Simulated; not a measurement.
Sg I, 106 electrons, occupied as [Rn] 5f14 6d4 7s2. All-electron calculation, scalar-relativistic Kohn-Sham, Slater X-alpha with alpha = 0.667, spin-polarised, spherical densities, point nucleus; open shells are filled with parallel spins first (spin-orbit coupling, left out, can overturn this in heavy ions). Program: a radial shooting solver on a logarithmic mesh with Libxc functionals.

Normalised radial functions P(r) = r R(r), r in bohr:

r	7s up	6d down
0.0008901	0.0363	0.0000
0.001438	0.0451	0.0000
0.002325	0.0529	0.0001
0.003727	0.0556	0.0005
0.006023	0.0463	0.0015
0.009656	0.0167	0.0050
0.0156	-0.0347	0.0156
0.02502	-0.0779	0.0424
0.04043	-0.0464	0.0958
0.06534	0.0754	0.1478
0.1047	0.0815	0.0844
0.1693	-0.1272	-0.1409
0.2714	-0.0172	-0.1430
0.4386	0.2021	0.2410
0.7031	-0.2208	0.1525
1.136	-0.1635	-0.4498
1.836	0.5026	-0.6742
2.944	0.6342	-0.4796
4.758	0.2730	-0.2328
7.628	0.0424	-0.0773

7s up: eigenvalue -6.944 eV, 6 radial nodes at r = 0.0115, 0.0495, 0.128, 0.278, 0.572, 1.28 bohr, <r> = 2.95 bohr, 90 % of the charge inside 4.34 bohr. 6d down (empty): eigenvalue -1.239 eV, 3 radial nodes at r = 0.128, 0.330, 0.801 bohr, <r> = 2.58 bohr, 90 % of the charge inside 4.30 bohr.

The run behind this took 0.52 s (wall time) on one thread (processor not recorded).
